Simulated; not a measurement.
The numbers below are computed, except where a source is named.
Problem. The table gives one normalised radial function P(r) = r R(r) of Cm35+ in [Kr] 4d10 4f14 5s1 (r in bohr). Level of theory: scalar-relativistic Kohn-Sham, LDA (Slater exchange, VWN5 correlation), spin-polarised, spherical densities, finite nucleus; open shells are filled with parallel spins first (spin-orbit coupling, left out, can overturn this in heavy ions); Fermi nuclear charge, rms radius 5.8153 fm (a radial shooting solver on a logarithmic mesh with Libxc functionals).

| r | P |
|---|---|
| 0.001663 | 0.0000 |
| 0.00189 | 0.0000 |
| 0.002148 | 0.0000 |
| 0.002442 | 0.0000 |
| 0.002775 | 0.0000 |
| 0.003154 | 0.0000 |
| 0.003585 | 0.0000 |
| 0.004074 | 0.0000 |
| 0.00463 | 0.0000 |
| 0.005263 | 0.0000 |
| 0.006029 | 0.0001 |
| 0.006853 | 0.0001 |
| 0.007788 | 0.0002 |
| 0.008852 | 0.0003 |
| 0.01006 | 0.0005 |
| 0.01143 | 0.0008 |
| 0.013 | 0.0013 |
| 0.01477 | 0.0021 |
| 0.01679 | 0.0032 |
| 0.01908 | 0.0051 |
| 0.02169 | 0.0078 |
| 0.02465 | 0.0121 |
| 0.02801 | 0.0185 |
| 0.03209 | 0.0288 |
| 0.03648 | 0.0432 |
| 0.04146 | 0.0641 |
| 0.04712 | 0.0939 |
| 0.05355 | 0.1358 |
| 0.06086 | 0.1934 |
| 0.06917 | 0.2707 |
| 0.07862 | 0.3717 |
| 0.08936 | 0.4999 |
| 0.1016 | 0.6569 |
| 0.1154 | 0.8416 |
| 0.1312 | 1.0486 |
| 0.1491 | 1.2674 |
| 0.1708 | 1.4946 |
| 0.1942 | 1.6814 |
| 0.2207 | 1.8184 |
| 0.2508 | 1.8845 |
| 0.285 | 1.8651 |
| 0.324 | 1.7566 |
| 0.3682 | 1.5675 |
| 0.4185 | 1.3179 |
| 0.4756 | 1.0365 |
| 0.5406 | 0.7553 |
| 0.6144 | 0.5044 |
| 0.6983 | 0.3047 |
| 0.8 | 0.1571 |
| 0.9093 | 0.0734 |
| 1.033 | 0.0294 |
| 1.175 | 0.0099 |
| 1.335 | 0.0027 |
| 1.517 | 0.0006 |
| 1.724 | 0.0001 |

Which n and l does it have? It may be an empty orbital.

Solution. n = 4, l = 3: the number of nodes gives n - l - 1 = 0, the rise at small r (about r^(l+1), flatter next to the nucleus through relativity) gives l, and the extent must fit the shell. The curve is that of 4f down; the table hardly tells the two spins apart. 4f down: eigenvalue -1510.6 eV, 0 radial nodes, <r> = 0.313 bohr, 90 % of the charge inside 0.477 bohr.

The calculation behind this needed 0.2 s of wall time on one thread (processor not recorded).
